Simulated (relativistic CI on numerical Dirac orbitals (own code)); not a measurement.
Line list: Electric-dipole lines, Bh LXXXIV

These numbers are calculated, not measured: Dirac-Coulomb-Breit CI, KLI orbitals optimised for each configuration, model QED, unscaled Slater integrals (own radial code, finite nucleus).

Configurations in the expansion (outside the closed core [Ne]): 3s2 3p6 3d6, 3s2 3p5 3d7, 3s2 3p4 3d8, 3s 3p6 3d7, 3p6 3d8, 3s 3p5 3d8, 3s2 3p6 3d5 4s, 3s2 3p6 3d5 4p, 3s2 3p4 3d7 4s, 3s2 3p6 3d5 4d, 3s2 3p5 3d6 4s, 3s2 3p6 3d5 4f, 3s2 3p6 3d4 4s2, 3s2 3p6 3d5 5s, 3s2 3p5 3d5 4s2, 3s 3p6 3d6 4s. Levels of other configurations are missing.

| λ vac (nm) | Lower | Upper | A (s⁻¹) | log gf | S velocity/length |
| --- | --- | --- | --- | --- | --- |
| 0.44773 | 3s2 3p6 3d6 1I_6 [21] | 3s2 3p5 3d7 3G°_5 [172] | 9.76e+13 | 0.51 | 0.91 |
| 0.44773 | 3s2 3p6 3d6 3H_5 [19] | 3s2 3p5 3d7 3F°_4 [169] | 6.67e+13 | 0.26 | 0.92 |
| 0.45124 | 3s2 3p6 3d6 3H_6 [6] | 3s2 3p5 3d7 3G°_5 [152] | 9.48e+13 | 0.50 | 0.91 |
| 0.45153 | 3s2 3p6 3d6 3G_5 [8] | 3s2 3p5 3d7 3G°_5 [152] | 4.29e+13 | 0.16 | 0.96 |
| 0.45220 | 3s2 3p6 3d6 5D_4 [4] | 3s2 3p5 3d7 3F°_4 [151] | 4.71e+13 | 0.11 | 0.96 |
| 0.45230 | 3s2 3p6 3d6 1G_4 [12] | 3s2 3p5 3d7 3F°_3 [156] | 9.06e+13 | 0.29 | 0.93 |
| 0.45238 | 3s2 3p6 3d6 5D_3 [5] | 3s2 3p5 3d7 3F°_4 [151] | 3.94e+13 | 0.04 | 0.99 |
| 0.45397 | 3s2 3p6 3d6 3G_5 [8] | 3s2 3p5 3d7 3F°_4 [151] | 3.80e+13 | 0.02 | 0.92 |
| 0.45582 | 3s2 3p6 3d6 1I_6 [21] | 3s2 3p5 3d7 3I°_6 [164] | 5.42e+13 | 0.34 | 0.95 |
| 0.47519 | 3s2 3p5 3d7 5G°_6 [30] | 3s 3p6 3d7 5F_5 [166] | 1.01e+14 | 0.58 | 0.96 |
| 1.2198 | 3s2 3p6 3d6 3F_4 [1] | 3s2 3p5 3d7 3D°_3 [39] | 1.02e+13 | 0.20 | 0.81 |
| 1.2210 | 3s2 3p6 3d6 5D_4 [4] | 3s2 3p5 3d7 3G°_3 [66] | 5.69e+12 | -0.05 | 0.82 |
| 1.2228 | 3s2 3p6 3d6 3H_6 [6] | 3s2 3p5 3d7 3G°_5 [69] | 9.12e+12 | 0.35 | 0.78 |
| 1.2232 | 3s2 3p6 3d6 3G_5 [8] | 3s2 3p5 3d7 3F°_4 [70] | 8.95e+12 | 0.26 | 0.79 |
| 1.2424 | 3s2 3p6 3d6 1I_6 [21] | 3s2 3p5 3d7 1H°_5 [95] | 8.46e+12 | 0.33 | 0.77 |
| 1.2461 | 3s2 3p6 3d6 3F_4 [1] | 3s2 3p5 3d7 3F°_4 [37] | 8.33e+12 | 0.24 | 0.90 |
| 1.2682 | 3s2 3p6 3d6 5D_3 [5] | 3s2 3p5 3d7 3D°_3 [57] | 5.08e+12 | -0.07 | 0.86 |
| 1.2731 | 3s2 3p6 3d6 3H_6 [6] | 3s2 3p5 3d7 3H°_6 [61] | 5.09e+12 | 0.21 | 0.84 |
| 1.2749 | 3s2 3p6 3d6 5D_4 [4] | 3s2 3p5 3d7 3F°_4 [55] | 3.32e+12 | -0.14 | 0.88 |
| 1.2758 | 3s2 3p6 3d6 3P_2 [2] | 3s2 3p5 3d7 3P°_2 [36] | 4.49e+12 | -0.26 | 0.83 |

Terms are leading LS components. Brackets give the number of a level in order of energy, since labels repeat. The list gives strong lines, with weight on those to low levels, among the lowest 200 of 2758 levels, so that lines to higher ones, which can be the strongest, are missing. Levels whose partners in the same complex of configurations lie outside the list can be far off, and so can their lines. Rates are taken at the computed energies, electric ones in the length gauge. A velocity-to-length ratio far from 1 marks an uncertain rate.

At this charge energies of transitions that change n are usually good to better than 1 %, and those within a shell (Δn = 0) to a few per cent.

LS names give the leading component of a level, which can be under half, so a name can repeat, a term be missing and a line seem to break the LS rules.

The calculation behind this took 2.4 s (wall time) on one thread (processor not recorded).
